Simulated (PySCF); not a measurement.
# Telling isomers of C$_{12}$H$_{11}$N apart by NMR

PySCF calculation with geometry from PBE0-D3(BJ)/def2-SVP, spin–spin couplings from B3LYP/pcJ-1 (spin–dipole term left out of most H,H and C,H couplings) and shielding tensors at PBE0/pcSseg-1 (GIAO); no relativistic terms, in vacuum, one averaged value for each set of equivalent atoms, one conformer.

δ = σ(ref) − σ, references computed at the same level: TMS for ¹H (σref 31.27), ¹³C (σref 184.41). Multiplet labels drop J under 1 Hz and among equivalent protons, and merge close values. Unscaled 3J(H,H) run several per cent high. Shifts are as computed. Against solution values, carbons near 30 ppm lie about +2 ppm off and those near 130 ppm about +5 ppm (rms about the fit 1.9 ppm; single classes can miss by 10 ppm). Of 1328 compounds with measured shifts, 309 miss one by over three times the rms of a fit or turn the order of signals round; such compounds aren't used in these exercises. Signals without a measured value on file couldn't be tested in this way; 1H shifts scatter by 0.2 ppm about their fit, and single ones miss by 0.5 ppm.

(1) Tabulate the signals of `c1ccc(Cc2cccnc2)cc1`, `c1ccc(Cc2ccccn2)cc1` and their relative energies.

(2) What is the quickest way to tell c1ccc(Cc2cccnc2)cc1 from c1ccc(Cc2ccccn2)cc1?

Results:

(1) 
```tsv
SMILES	carbon types	δC	δH	E rel. (kcal/mol)
c1ccc(Cc2cccnc2)cc1	2×C 9×CH 1×CH2	154.9, 153.9, 147.5, 142.7, 142.7, 135.2, 134.2, 132.1, 128.4, 42.1	8.74 (d, 1H), 8.62 (dd, 1H), 7.41 (m, 2H), 7.37 (ddd, 1H), 7.33 (m, 1H), 7.29 (m, 2H), 7.09 (dd, 1H), 3.73 (s, 2H)	1.7
c1ccc(Cc2ccccn2)cc1	2×C 9×CH 1×CH2	168.1, 154.5, 147.5, 141.4, 134.9, 134.1, 131.9, 129.5, 125.9, 48.8	8.65 (dt, 1H), 7.56 (td, 1H), 7.40 (m, 2H), 7.39 (m, 2H), 7.30 (m, 1H), 7.09 (dd, 1H), 7.03 (dd, 1H), 4.07 (s, 2H)	0.0
```

Energies are electronic energies at PBE0/pcSseg-1 on these geometries, without zero-point or thermal terms, each for the one conformer computed, which needn't be the lowest.

(2) Both give the same number of carbon signals, with the same numbers of each carbon type, so the positions decide. The first has an sp3 CH2 on an aromatic ring at 42.1 ppm, the second a substituted aromatic carbon next to a ring nitrogen (C) at 168.1 ppm. Their most deshielded carbons lie at 154.9 and 168.1 ppm.

Wall-clock times with 24 atoms in the input: PBE0/pcSseg-1 NMR shielding (2 runs), 66 to 69 s each; B3LYP/pcJ-1 indirect spin-spin coupling (2 runs), 2.8 to 3.3 min each. They ran on 2 threads of Intel Xeon Platinum 8259CL. Each time covers all that its run computed. The hosts were shared, so the times are rough.
